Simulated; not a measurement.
Series: metal phthalocyanines. All species are isolated molecules in the gas phase. Each species was relaxed from one start; no search for lower structures was made at this level. Multiplicities of some members were assumed. In the def2 sets, heavy atoms carry core potentials.

Method: the program with B3LYP-D3(BJ)/def2-SVP // PBE-D3(BJ)/def2-SVP. B3LYP has the VWN-RPA correlation part, as in Gaussian.

A: chlorogallium, multiplicity 1 (chlorogallium phthalocyanine)
B: tin(II), multiplicity 1 (tin(II) phthalocyanine)
C: Ni, multiplicity 1 (Ni phthalocyanine)

Question: Which member has the highest LUMO?

Answer: C (-2.98 eV); next is B (-3.10 eV).
